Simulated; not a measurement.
`O=C=NB(Cl)Cl` and `O=C=[N][Ga]([Cl])[Cl]` differ in one element.

PBE0-D4/def2-TZVP geometries, multiplicity 1. Each molecule was computed in one conformer, which needn't be the lowest.

Scalar relativity is left out up to krypton.

```json
{"property": "size of the dipole moment (ωB97M-V/def2-TZVPP) / D", "`O=C=NB(Cl)Cl`": "0.08"}
{"property": "LUMO energy (ωB97M-V/def2-TZVPP) / eV", "`O=C=NB(Cl)Cl`": "0.28"}
{"property": "LUMO energy (B3LYP/def2-TZVPP) / eV", "`O=C=NB(Cl)Cl`": "-2.03"}
{"property": "size of the dipole moment (PBE/def2-TZVPP) / D", "`O=C=NB(Cl)Cl`": "0.05"}
{"property": "LUMO energy (PBE0/def2-TZVPP) / eV", "`O=C=NB(Cl)Cl`": "-1.85"}
{"property": "zero-point energy (PBE0-D4/def2-TZVP) / kJ/mol", "`O=C=NB(Cl)Cl`": "54.3"}
```

Problem. What does the change do to each property? (An estimate is asked.)

Solution. The calculation gave: 
```
                                          property  `O=C=[N][Ga]([Cl])[Cl]`  shift
size of the dipole moment (ωB97M-V/def2-TZVPP) / D                     0.85   0.77
             LUMO energy (ωB97M-V/def2-TZVPP) / eV                     0.17  -0.11
               LUMO energy (B3LYP/def2-TZVPP) / eV                    -2.09  -0.06
    size of the dipole moment (PBE/def2-TZVPP) / D                     0.78   0.73
                LUMO energy (PBE0/def2-TZVPP) / eV                    -1.76   0.09
    zero-point energy (PBE0-D4/def2-TZVP) / kJ/mol                     42.5  -11.8
```

With PBE0 the HOMO falls by 0.13 eV and the LUMO rises by 0.09 eV, so the gap widens by about 0.22 eV. PBE moves the HOMO by -0.17 eV and ωB97M-V by -0.12 eV. Dipoles are sizes alone; their direction can turn.

B3LYP here is the variant with VWN-RPA as its local correlation; programs differ in this.

Positive LUMOs are unbound, so they and the gaps depend on the basis.

Wall times of runs on species here (6 atoms): PBE0-D4/def2-TZVPP single point (2 runs), 1.9 to 3.3 s each; B97M-V/def2-TZVPP single point (2 runs), 5.5 to 6.5 s each; wB97M-V/def2-TZVPP single point (2 runs), 7.5 to 11 s each; PBE0-D4/def2-TZVP relaxation (2 runs), 44 to 45 s each; PBE0-D4/def2-TZVP vibrational analysis (2 runs), 69 s to 1.9 min each. They ran on 4 threads of Arm Neoverse V2. The hosts were shared, and the program was a development build.
